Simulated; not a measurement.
The meitnerium ion Mt101+, 8 electrons, occupied as [He] 2s2 2p4 (the NIST ground configuration).

Calculated with a radial shooting solver on a logarithmic mesh with Libxc functionals: scalar-relativistic Kohn-Sham, SCAN, spin-polarised, spherical densities, finite nucleus; open shells are filled with parallel spins first (spin-orbit coupling, left out, can overturn this in heavy ions); meta-GGA in the generalised Kohn-Sham scheme; Fermi nuclear charge, rms radius 6.02 fm (estimated from 0.836 A^(1/3) + 0.57 fm).

Energy parts (eV):
total: -662508.32
kinetic: 967765.66
electron-nucleus: -1650461.81
Hartree: 25633.43
exchange-correlation: -5445.61

Orbitals (lengths in bohr, moments of r in powers of bohr; <r^-3> diverges for s and p1/2):
| orbital | occ. | eigenvalue (eV) | <r^-3> | <r> |
|---|---|---|---|---|
| 1s up | 1 | -191932.2 | - | 0.01031 |
| 1s down | 1 | -191863.8 | - | 0.01031 |
| 2s up | 1 | -48170.45 | - | 0.04259 |
| 2s down | 1 | -48052.39 | - | 0.04263 |
| 2p up | 3 | -39750.75 | 107500 | 0.04193 |
| 2p down | 1 | -39620.94 | 107300 | 0.04198 |

The highest occupied level is 2p down at -39621 eV. For comparison, the ionisation energy in NIST's Atomic Spectra Database is 37800 eV (theoretical). In exact Kohn-Sham theory the highest level is minus the ionisation energy, but local and semilocal functionals leave it too shallow, through self-interaction and a potential that decays too fast; potentials with the right tail come closer. Summed over all electrons, <r^2> = 0.01330 bohr^2, which gives a Langevin (diamagnetic) susceptibility term of -0.0105 x 10^-6 cm^3/mol. The density falls to 0.001 e/bohr^3 at r = 0.21 bohr. Spin moment in Bohr magnetons: 2.

The run behind this needed 0.24 s (wall time) on one thread (processor not recorded).
